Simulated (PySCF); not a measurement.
PySCF 2.14 output of an unrestricted MN15 calculation on a single atom or ion in ANO-RCC-VTZP (9s8p6d4f2g1h, 120 functions), with scalar relativity by spin-free X2C-1e:

```
SCF conv_tol = 1e-09
number electrons alpha = 48  beta = 44
    H. S. Yu, X. He, S. L. Li, and D. G. Truhlar.,  Chem. Sci. 7, 5032-5051 (2016)
    H. S. Yu, X. He, S. L. Li, and D. G. Truhlar.,  Chem. Sci. 7, 5032-5051 (2016)
cycle= 1 E= -28005.2344943348  delta_E= -0.052  |g|= 0.128  |ddm|= 0.242
cycle= 2 E= -28005.2360582255  delta_E= -0.00156  |g|= 0.0328  |ddm|= 0.0524
cycle= 3 E= -28005.2361780237  delta_E= -0.00012  |g|= 0.00195  |ddm|= 0.0147
cycle= 4 E= -28005.2361871323  delta_E= -9.11e-06  |g|= 0.000643  |ddm|= 0.00739
cycle= 5 E= -28005.2361876718  delta_E= -5.39e-07  |g|= 0.000553  |ddm|= 0.00189
cycle= 6 E= -28005.2361877803  delta_E= -1.08e-07  |g|= 7.07e-05  |ddm|= 0.000512
cycle= 7 E= -28005.2361877967  delta_E= -1.64e-08  |g|= 1.38e-05  |ddm|= 0.000392
cycle= 8 E= -28005.2361877972  delta_E= -5.38e-10  |g|= 3.62e-06  |ddm|= 7.1e-05
converged SCF energy = -28005.2361877972  <S^2> = 6.0032238  2S+1 = 5.0012894
```

The run itself started from symmetry-adapted Hartree-Fock orbitals and held the occupation by maximum overlap, on a logarithmic radial grid, so the iterations belong to that start.

Problem. Which element, charge and spin multiplicity is this?

Solution. U (uranium, neutral), multiplicity 5; the state was [Rn] 5f3 6d1 7s2, one real determinant.

⟨L²⟩ = 40.09 against 72 for a pure L term, so this real determinant mixes terms. Spin-orbit coupling, absent here, splits the open shell strongly.
